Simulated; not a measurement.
Geometry (Å), basis 6-31G*:
```xyz
3

C     -0.01842    -0.01464    -0.58538
O      0.13896     0.04111     0.57449
H     -1.00119    -0.24108    -1.08365
```

Output of a run of the program:

```
Functional definition: PBE0
integrals: 0.00 GiB planned
304 factors; integrals over basis functions are off by at most 7.9e-4 eV
mean field: 0.08 GiB planned
mean field evaluation 1: about -3092.8669 eV, gradient 2.1e1 eV
mean field evaluation 2: about -3088.3643 eV, gradient 4.1e1 eV
mean field evaluation 4: about -3094.4919 eV, gradient 6.7e-1 eV
mean field evaluation 8: about -3094.4951 eV, gradient 2.7e-2 eV
mean field evaluation 16: about -3094.4951 eV, gradient 1.8e-5 eV
mean field -3094.49508551 eV, -113.7205968685 hartree, gradient 1.8e-5 eV, S^2 0.752888; 0 other end points of the search recorded, 0 dependent functions left out
reference -3094.49509536 eV, -113.7205972303 hartree; 8, 7 occupied and 24, 25 virtual orbitals, 304 factors
Total energy: -3094.49509536 eV, -113.7205972303 hartree
```

Task: Write an input that produces this run.

Result: This is not unique; one that fits is 
Input:
```yaml
crystal:
  periodic: [false, false, false]
  atoms:
    - {symbol: C, position_ang: [-0.01841796, -0.01463781, -0.58537806]}
    - {symbol: O, position_ang: [0.13896265, 0.04111335, 0.57449014]}
    - {symbol: H, position_ang: [-1.00119339, -0.24107996, -1.08365280]}
basis:
  gaussian:
    orbitals: 6-31G*
hamiltonian:
  xc: {name: PBE0}
magnetization: {spin_polarized: true, initial_magnetization: 1}
```
